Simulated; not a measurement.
Lr63+, 40 electrons, occupied as [Kr] 4d4 (the NIST ground configuration).

All-electron calculation, scalar-relativistic Kohn-Sham, exchange-only LDA, spin-polarised, spherical densities, point nucleus; open shells are filled with parallel spins first (spin-orbit coupling, left out, can overturn this in heavy ions). Program: a radial shooting solver on a logarithmic mesh with Libxc functionals.

Energy parts (eV):
part                   energy
total              -931516.08
kinetic            1188497.01
electron-nucleus  -2271360.59
Hartree             162293.44
exchange            -10945.94

Orbitals (lengths in bohr, moments of r in powers of bohr; <r^-3> diverges for s and p1/2):
orbital  occ.  eigenvalue (eV)  <r^-3>  <1/r>      <r^2>
1s up       1        -157990.7       -  154.7  0.0001857
1s down     1        -157990.3       -  154.7  0.0001857
2s up       1        -33924.38       -  36.46   0.002731
2s down     1        -33917.43       -  36.47   0.002731
2p up       3        -27567.40   78300  28.00   0.002637
2p down     3        -27560.99   78320  28.00   0.002636
3s up       1        -11509.86       -  13.37    0.01726
3s down     1        -11504.86       -  13.37    0.01725
3p up       3        -9774.070   20500  11.06    0.01939
3p down     3        -9768.615   20510  11.07    0.01937
3d up       5        -8583.626    2025  10.10    0.01616
3d down     5        -8576.780    2025  10.10    0.01615
4s up       1        -5373.247       -  6.357    0.06866
4s down     1        -5355.916       -  6.358    0.06866
4p up       3        -4743.067    7101  5.500    0.07898
4p down     3        -4725.951    7093  5.497    0.07905
4d up       4        -4270.564   697.4  5.076    0.07879
4d down     0        -4253.344   697.2  5.074    0.07887

The highest occupied level is 4d up at -4270.6 eV. Summed over all electrons, <r^2> = 1.261 bohr^2, which gives a Langevin (diamagnetic) susceptibility term of -0.998 x 10^-6 cm^3/mol. Spin moment in Bohr magnetons: 4. For comparison, the ionisation energy in NIST's Atomic Spectra Database is 4360 eV (theoretical). In exact Kohn-Sham theory the highest level is minus the ionisation energy, but local and semilocal functionals leave it too shallow, through self-interaction and a potential that decays too fast; potentials with the right tail come closer.

Cost: the calculation behind this took 0.22 s of wall time on one thread (processor not recorded).
